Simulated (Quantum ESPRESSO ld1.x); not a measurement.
The aim is neutral americium in [Rn] 5f7 7s2. This ld1.x (Quantum ESPRESSO 7.5) run was made with `OMP_NUM_THREADS=1 ld1.x < ld1.in > ld1.out`. Can the result be used? Name any fault.

```
 &input
    zed=95.0,
    iswitch=1,
    rel=1,
    lsd=1,
    dft='PW91',
    config='[Rn] 5f7 7s2',
    verbosity='high',
    prefix='ld1',
    max_out_wfc=37,
    file_charge='ld1.rho',
 /
```

Output (excerpt):

```
     Program LD1 v.7.5 starts

     --------------------------- All-electron run ----------------------------

     scalar relativistic calculation

     atomic number is 95.00
     dft =PW91   lsd =1 sic =0 latt =0  beta=0.20 tr2=1.0E-14
     Exchange-correlation= PW91
                           (   1   4   2   2   0   0   0)
     mesh =2145 r(mesh) =  99.29777 a.u. xmin = -8.00 dx = 0.00800
     1 Ry =  13.60569312 eV, c = 137.03599908

     n l     nl                  e(Ry)          e(Ha)          e(eV)
     1 0     1S 1( 1.00)   -9236.520545175   -4618.260272587-125669.2640619
     2 0     2S 1( 1.00)   -1748.315737479    -874.157868739 -23787.0474062
     2 1     2P 1( 3.00)   -1433.915308835    -716.957654418 -19509.4116564
     3 0     3S 1( 1.00)    -445.874788954    -222.937394477  -6066.4355498
     3 1     3P 1( 3.00)    -359.353876431    -179.676938216  -4889.2585653
     4 0     4S 1( 1.00)    -115.638473435     -57.819236717  -1573.3415828
     4 1     4P 1( 3.00)     -87.435810093     -43.717905046  -1189.6248001
     3 2     3D 1( 5.00)    -288.380264288    -144.190132144  -3923.6133786
     5 0     5S 1( 1.00)     -25.985106241     -12.992553120   -353.5453813
     5 1     5P 1( 3.00)     -17.157758514      -8.578879257   -233.4431970
     4 2     4D 1( 5.00)     -60.468564361     -30.234282181   -822.7167303
     6 0     6S 1( 1.00)      -3.827167890      -1.913583945    -52.0712718
     5 2     5D 1( 5.00)      -8.244229651      -4.122114826   -112.1684587
     4 3     4F 1( 7.00)     -32.357426448     -16.178713224   -440.2452145
     6 1     6P 1( 3.00)      -1.750224816      -0.875112408    -23.8130217
     5 3     5F 1( 7.00)      -0.272113194      -0.136056597     -3.7022886
     7 0     7S 1( 1.00)      -0.299834811      -0.149917405     -4.0794604
     1 0     1S 2( 1.00)   -9236.520642017   -4618.260321009-125669.2653795
     2 0     2S 2( 1.00)   -1748.314360897    -874.157180449 -23787.0286769
     2 1     2P 2( 3.00)   -1433.913937625    -716.956968813 -19509.3930001
     3 0     3S 2( 1.00)    -445.822703687    -222.911351843  -6065.7268936
     3 1     3P 2( 3.00)    -359.299163351    -179.649581676  -4888.5141559
     4 0     4S 2( 1.00)    -115.604304391     -57.802152195  -1572.8766892
     4 1     4P 2( 3.00)     -87.407371253     -43.703685627  -1189.2378700
     3 2     3D 2( 5.00)    -288.337435499    -144.168717750  -3923.0306633
     5 0     5S 2( 1.00)     -25.816909514     -12.908454757   -351.2569482
     5 1     5P 2( 3.00)     -16.936009693      -8.468004847   -230.4261506
     4 2     4D 2( 5.00)     -60.437165695     -30.218582847   -822.2895297
     6 0     6S 2( 1.00)      -3.555949165      -1.777974583    -48.3811531
     5 2     5D 2( 5.00)      -7.972659962      -3.986329981   -108.4735648
     4 3     4F 2( 7.00)     -32.307317070     -16.153658535   -439.5634417
     6 1     6P 2( 3.00)      -1.548744590      -0.774372295    -21.0717436
     5 3     5F 2( 0.00)      -0.009991923      -0.004995962     -0.1359470
     7 0     7S 2( 1.00)      -0.267116791      -0.133558396     -3.6343091

     final scf error:  3.6E-15 reached in  34 iterations

     Etot =  -60752.031004 Ry,  -30376.015502 Ha, -826573.490433 eV
     Total magnetization:    7.00 Bohr mag.

     Ekin =   72649.410677 Ry,   36324.705338 Ha,  988445.587232 eV
     Encl = -154953.084410 Ry,  -77476.542205 Ha,-2108244.114939 eV
     Eh   =   22523.885378 Ry,   11261.942689 Ha,  306453.072389 eV
     Exc  =    -972.242648 Ry,    -486.121324 Ha,  -13228.035116 eV
```

Answer. No (silently wrong). The line at issue: dft='PW91'. The run ends normally, but in this build (ld1.x 7.5) Etot and Exc of a spin-polarised run lack the gradient corrections of exchange and correlation and come out near their LSDA values (nitrogen, PBE: -54.132 hartree against -54.536 from two other codes). The eigenvalues and orbitals are those of the GGA; the energies must not be used. The sound input gives -30375.704 hartree.

Timing: of two timed runs behind this, the shorter needed 1.3 s of wall time and the longer 1.5 s, on one thread of Intel Xeon at 2.6 GHz. The hosts were shared with other jobs, which can slow a run.
